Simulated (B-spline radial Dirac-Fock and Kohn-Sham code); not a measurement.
# The Rg atom: differential elastic cross section for electrons at 66 keV

Method: relativistic (Dirac) partial waves in the static field of the Dirac-Fock atom with Furness-McCarthy exchange, without polarisation or absorption potentials. Computed with a radial atomic solver.

```
θ (°)  dσ/dΩ (Å²/sr)  Sherman function
    0            168             0.000
  0.5            132             0.000
    1           75.0             0.000
    2           21.0             0.000
    4           3.18             0.000
    8          0.378             0.001
   12          0.105             0.001
   16         0.0421            -0.003
   24         0.0118            -0.016
   32        0.00444            -0.013
   45        0.00130             0.081
   60       0.000479             0.249
   75       0.000264             0.160
   90       0.000196            -0.209
  105       0.000176            -0.548
  120       0.000174            -0.678
  135       0.000180            -0.619
  150       0.000188            -0.450
  165       0.000194            -0.233
  180       0.000196             0.000
```

The total elastic cross section is 0.394 Å², the first transport cross section 0.00470 Å² and the second, weighted with (3/2) sin²θ, 0.00892 Å². The mean deflection is ⟨1 − cos θ⟩ = 0.0119, and 0.29 % of the collisions scatter beyond 90°.

On this grid of angles the cross section has a minimum near 120°.

Phase shifts modulo π (rad) for κ = −1 to −5: 0.012, 1.342, 0.444, -0.141, -0.561.
